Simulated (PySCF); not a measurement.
Match the calculated data to a structure.

All candidates are C5H15NSi2.

* Triplet: lowest triplet excitation (Tamm–Dancoff): 6.01 eV [TDA CAM-B3LYP/def2-SVPD]
* XPS: Si2p3/2 106.1, Si2p3/2 106.4, C1s 289.8, C1s 289.9, C1s 290.0, C1s 290.3, C1s 290.4, N1s 403.7, Si1s 1845.9, Si1s 1846.3 eV [ΔSCF SCAN, pcX-2 on the ionised atom, pcseg-1 elsewhere, spin-free X2C, 2p3/2 from a spin–orbit splitting computed afterwards within the 2p shell]
* Valence photoelectron: vertical ionisation energy: 8.94 eV [ΔSCF CAM-B3LYP/def2-SVPD]
* Rotational structure: rotational constants A, B, C: 2.633, 0.872, 0.792 GHz [PBE0-D3(BJ)/def2-SVP]
* 13C NMR: chemical shifts (computed TMS as zero) by class: 16.9 (1 C), 16.7 (1 C), 16.2 (1 C), 6.2 (1 C), 2.8 (1 C) ppm [GIAO PBE0/pcSseg-1]
* UV, first state: lowest singlet excitation: 6.31 eV (196 nm, f = 0.006) [TDDFT CAM-B3LYP/def2-SVPD]
* 1H NMR: chemical shifts (computed TMS as zero) by class: 4.91 (1 H), 4.85 (1 H), 4.82 (1 H), 1.04 (1 H), 0.99 (3 H), 0.94 (1 H), 0.94 (3 H), 0.86 (1 H), 0.81 (1 H), 0.66 (1 H), -0.24 (1 H) ppm [GIAO PBE0/pcSseg-1]
* Dipole: 0.67 D [CAM-B3LYP/def2-SVPD]
* UV, strongest line: among the 10 lowest singlet transitions: S10 at 8.07 eV (154 nm, f = 0.041) [TDDFT CAM-B3LYP/def2-SVPD]

Gas-phase values; electronic properties from PySCF, density fitting. Levels stand in brackets. One conformer (not necessarily the lowest) at the PBE0-D3(BJ)/def2-SVP geometry, without solvent, vibrations or thermal averaging. NMR classes are plain means over equivalent atoms (diastereotopic ones count apart unless rotation or inversion swaps them), as if these changed places fast.

Problem. Which candidate is it?
A. `C/C=C\C[SiH2][SiH2]NC`
B. `CN([SiH2][SiH3])C1CCC1`
C. `CC(C)[Si@@H]1CC[SiH2]N1`
D. `C/C=C/C[SiH2][SiH2]NC`
E. `CC(C)N1[SiH2]CC[SiH2]1`

Solution. C. It is `CC(C)[Si@@H]1CC[SiH2]N1`. Numbering: `[CH3:1][CH:2]([CH3:3])[Si@@H:4]1[CH2:5][CH2:6][SiH2:7][NH:8]1`. Its formula, C5H15NSi2, gives 1 degree of unsaturation: 1 ring and 0 π bonds in the structure found. 5 carbons fall into 5 classes; from least to most shielded: methyl carbon [C1] (16.9 ppm), methyl carbon [C3] (16.7 ppm), chain sp3 carbon bound to silicon [C2] (16.2 ppm), ring sp3 carbon bound to silicon [C6] (6.2 ppm), ring sp3 carbon bound to silicon [C5] (2.8 ppm). Hydrogen classes from least to most shielded: 1 H on an SiH2 silicon, Si7 (4.91 ppm), 1 H on an SiH2 silicon, Si7 (4.85 ppm), 1 H on an SiH silicon, Si4 (4.82 ppm), 1 H on an sp3 carbon bound to silicon, C6 (1.04 ppm), 3 H on a methyl carbon, C3 (0.99 ppm, a mean of values up to 0.8 ppm apart in this geometry), 1 H on an sp3 carbon bound to silicon, C6 (0.94 ppm), 3 H on a methyl carbon, C1 (0.94 ppm, a mean of values up to 0.7 ppm apart in this geometry), 1 H on an sp3 carbon bound to silicon, C5 (0.86 ppm), 1 H on an sp3 carbon bound to silicon, C2 (0.81 ppm), 1 H on an sp3 carbon bound to silicon, C5 (0.66 ppm), 1 H on a nitrogen bridging silicon atoms, N8 (-0.24 ppm). The core levels belong to: Si2p3/2 106.1 eV, SiH silicon [Si4]; Si2p3/2 106.4 eV, SiH2 silicon [Si7]; C1s 289.8 eV, sp3 carbon bound to silicon [C2]; C1s 289.9 eV, sp3 carbon bound to silicon [C5]; C1s 290.0 eV, sp3 carbon bound to silicon [C6]; C1s 290.3 eV, methyl carbon [C3]; C1s 290.4 eV, methyl carbon [C1]; N1s 403.7 eV, nitrogen bridging silicon atoms [N8]; Si1s 1845.9 eV, SiH silicon [Si4]; Si1s 1846.3 eV, SiH2 silicon [Si7]. The first electron is taken from the HOMO, whose largest Löwdin shares are 0.44 on the nitrogen bridging silicon atoms, 0.11 on the SiH silicon, 0.09 on the SiH2 silicon and 0.08 on an sp3 carbon bound to silicon. The optimised geometry has point group C1 and is an asymmetric top.

The others, at the same levels:
- `CN([SiH2][SiH3])C1CCC1` fails: it has 4 carbon classes against 5; its computed 13C shifts are 58.5 (1 C), 39.5 (1 C), 31.6 (2 C), 16.6 (1 C) ppm, core binding energies are Si2p3/2 106.3, Si2p3/2 106.3, C1s 290.2 (×2), C1s 290.5, C1s 291.1, C1s 291.4, N1s 404.0, Si1s 1846.0, Si1s 1846.2 eV and 1H shifts are 5.06 (2 H), 3.54 (3 H), 3.06 (1 H), 2.37 (3 H), 2.10 (2 H), 1.94 (2 H), 1.65 (1 H), 1.54 (1 H) ppm.
- `CC(C)N1[SiH2]CC[SiH2]1` fails: its computed core binding energies are Si2p3/2 106.4 (×2), C1s 290.0 (×2), C1s 290.3 (×2), C1s 291.4, N1s 403.4, Si1s 1846.2 (×2) eV, rotational constant A is 2.193 GHz (against 2.633 GHz) and smallest rotational constant is 0.866 GHz (against 0.792 GHz).
- `C/C=C/C[SiH2][SiH2]NC` fails: its computed 13C shifts are 136.3 (1 C), 132.2 (1 C), 33.0 (1 C), 20.8 (1 C), 16.1 (1 C) ppm, core binding energies are Si2p3/2 105.9, Si2p3/2 106.2, C1s 289.8, C1s 290.0, C1s 290.0, C1s 290.6, C1s 291.5, N1s 404.2, Si1s 1845.6, Si1s 1846.0 eV and 1H shifts are 5.55 (1 H), 5.47 (1 H), 4.78 (2 H), 3.98 (2 H), 2.58 (3 H), 1.67 (2 H), 1.65 (3 H), -0.56 (1 H) ppm.
- `C/C=C\C[SiH2][SiH2]NC` fails: its computed 13C shifts are 134.4 (1 C), 131.8 (1 C), 33.1 (1 C), 15.3 (1 C), 9.8 (1 C) ppm, core binding energies are Si2p3/2 105.9, Si2p3/2 106.3, C1s 289.8, C1s 290.0, C1s 290.1, C1s 290.5, C1s 291.5, N1s 404.2, Si1s 1845.6, Si1s 1846.1 eV and 1H shifts are 5.65 (1 H), 5.41 (1 H), 4.82 (2 H), 4.05 (2 H), 2.58 (3 H), 1.71 (2 H), 1.50 (3 H), -0.50 (1 H) ppm.

Each candidate is one conformer, not necessarily the lowest. The conformers computed, where there is a choice (atom-mapped SMILES and torsion angles):
- `[CH3:1][N:2]([SiH2:3][SiH3:4])[CH:5]1[CH2:6][CH2:7][CH2:8]1`: C1–N2–Si3–Si4 -19°, C1–N2–C5–C6 -72°
- `[CH3:1]/[CH:2]=[CH:3]/[CH2:4][SiH2:5][SiH2:6][NH:7][CH3:8]`: C2–C3–C4–Si5 -102°, C3–C4–Si5–Si6 53°, C4–Si5–Si6–N7 167°, Si5–Si6–N7–C8 -54°
- `[CH3:1]/[CH:2]=[CH:3]\[CH2:4][SiH2:5][SiH2:6][NH:7][CH3:8]`: C2–C3–C4–Si5 -98°, C3–C4–Si5–Si6 64°, C4–Si5–Si6–N7 179°, Si5–Si6–N7–C8 -53°

The conformers of `CC(C)[Si@@H]1CC[SiH2]N1` and `CC(C)N1[SiH2]CC[SiH2]1` aren't listed.

Cost: 12 timed runs behind this (inputs of 23 atoms) took 22 s to 11 min of wall time each (median 4.3 min), on one thread of AMD EPYC 9R45 or Arm Neoverse N1. Of these: PBE0/pcSseg-1 NMR shielding (4 runs), 22 s to 1.8 min each; PBE0-D3(BJ)/def2-SVP geometry optimisation (2 runs), 4.6 to 5 min each; TDDFT CAM-B3LYP/def2-SVPD, 11 min. Each time covers all that its run computed. The hosts were shared with other jobs, which can slow a run.
